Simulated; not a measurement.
Question: These are the eigenvalues of the occupied orbitals of an atom or ion with whole-number occupations (hartree). All-electron calculation, scalar-relativistic Kohn-Sham, LB94 model potential, spin-polarised, spherical densities, finite nucleus; Fermi nuclear charge, rms radius of each element as measured or else 0.836 A^(1/3) + 0.57 fm. Program: a radial shooting solver on a logarithmic mesh with Libxc functionals.

| orbital | eigenvalue |
|---|---|
| 1s down | -5607.982 |
| 1s up | -5607.960 |
| 2s up | -1260.660 |
| 2s down | -1260.624 |
| 2p up | -1051.651 |
| 2p down | -1051.612 |
| 3s up | -470.3386 |
| 3s down | -469.4923 |
| 3p up | -412.2024 |
| 3p down | -411.3957 |
| 3d up | -372.5853 |
| 3d down | -371.7690 |

Which element is it, and in what charge state? The configuration may be excited. Open shells, if any, are filled with parallel spins first.

Answer: Z = 101, mendelevium, charge +76: Md76+ in [Ar] 3d7. The list shows which subshells hold electrons but not how many an open one holds; the 1s level, -5608 hartree, gives Z - s = 105.9 by -(Z - s)^2/2, which with screening and relativity narrows Z to a few neighbours, and the depths of the outer levels then fix element, charge and occupations together.

Run time: the calculation behind this took 0.21 s of wall time on one thread (processor not recorded).
